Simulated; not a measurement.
Basis sets compared for Cu(IH)(NCS) (C4H4CuN3S). Charge 0, multiplicity 1. Geometry PBE-D4/def2-SVP. The program on 4 threads of AMD EPYC 9B45 on a shared host; times are rough, and most runs start from earlier orbitals.

```xyz
13

Cu   -1.301   -0.063    0.887
C     0.236    0.010   -0.160
N     0.794    1.089   -0.790
C     1.948    0.769   -1.487
C     2.142   -0.576   -1.297
N     1.096   -1.002   -0.495
H     0.383    2.021   -0.736
H     2.530    1.503   -2.052
H     2.926   -1.244   -1.664
H     0.957   -1.960   -0.175
N    -2.798   -0.132    1.905
C    -3.791   -0.177    2.580
S    -5.122   -0.238    3.484
```

Binding counts from free atoms (Cu doublet, C triplet, N quartet, H doublet, S triplet) in the same basis, without a counterpoise term.

```csv
level,functions,energy (Eh),HOMO (eV),LUMO (eV),binding per atom (eV),wall time
PBE-D4/def2-SVP,167,-2356.4911,-4.15,-1.76,4.85,0.9 s
PBE0-D4/def2-SVP,167,-2356.5223,-5.21,-0.89,4.64,1.2 s
```

Problem. Estimate the rows for PBE-D4/def2-TZVP (with forces), PBE0-D4/def2-TZVP.

Solution. 
```json
{"level": "PBE-D4/def2-TZVP (with forces)", "functions": "323", "energy (Eh)": "-2357.2300", "HOMO (eV)": "-4.48", "LUMO (eV)": "-1.99", "binding per atom (eV)": "4.75", "wall time": "2.2 s"}
{"level": "PBE0-D4/def2-TZVP", "functions": "323", "energy (Eh)": "-2357.2486", "HOMO (eV)": "-5.48", "LUMO (eV)": "-1.09", "binding per atom (eV)": "4.55", "wall time": "3.4 s"}
```
